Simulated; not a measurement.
Name a neutral molecule of C, N, Si and H with size of the dipole moment (ωB97M-V/def2-TZVPP) between 1.05 and 1.35 D and HOMO–LUMO gap (ωB97M-V/def2-TZVPP) between 10.50 and 10.80 eV (PBE0-D4/def2-TZVP geometry).

`CC1N[SiH2]1` (1.21 D, 10.54 eV); `C1N[SiH2]1` (1.26 D, 10.62 eV); `C1NC[SiH2]1` (1.08 D, 10.72 eV); `C=N[SiH2]C` (1.18 D, 10.79 eV); `NC1N[SiH2]1` (1.12 D, 10.64 eV); `C=N[SiH2]NC` (1.21 D, 10.53 eV). Other molecules can fit too; these were computed, each in one conformer that needn't be the lowest.

Wall times of runs on species here: PBE0-D4/def2-TZVP vibrational analysis (5 runs), 72 s to 3.3 min each. They ran on 2 to 4 threads of Arm Neoverse V1 (where recorded). Some shared hosts; development build.
